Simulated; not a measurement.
The numbers below are computed, except where a source is named.
Exchange energies: the exact (Fock) value of the Kohn-Sham orbitals and density-functional approximations, as 100 (|E| - |E exact|)/|E exact|, negative where the magnitude is too small. Species: No [Rn] 5f14 7s2; Pd [Kr] 4d10; N3+ [He] 2s2; Ce4+ [Xe]. Code: a radial shooting solver on a logarithmic mesh with Libxc functionals. Model: non-relativistic Kohn-Sham, LDA (Slater exchange, Perdew-Wang correlation), spin-polarised, spherical densities, point nucleus. Every spin shell is full or empty, so the densities are truly spherical. Functionals are evaluated on that one density, not self-consistently.

| functional | No | Pd | N3+ | Ce4+ |
|---|---|---|---|---|
| exact (hartree) | -511.608 | -138.869 | -5.09970 | -198.490 |
| LDA | -3.35 | -4.94 | -12.74 | -4.59 |
| B88 | +0.10 | +0.10 | -0.13 | +0.03 |
| SOGGA | -1.58 | -2.27 | -5.37 | -2.16 |
| B86b | +0.03 | +0.08 | -0.07 | -0.01 |
| G96 | +0.52 | +0.41 | -0.12 | +0.38 |
| APBE | +0.24 | +0.41 | +0.63 | +0.29 |
| TPSS | -0.44 | -0.18 | +0.52 | -0.33 |
| TASK | -1.63 | -2.27 | -2.89 | -2.17 |
| MVS | +0.05 | +0.11 | -0.60 | +0.05 |

Time and hardware: 4 timed runs behind this needed 0.1 to 0.42 s of wall time each, on one thread (processor not recorded).
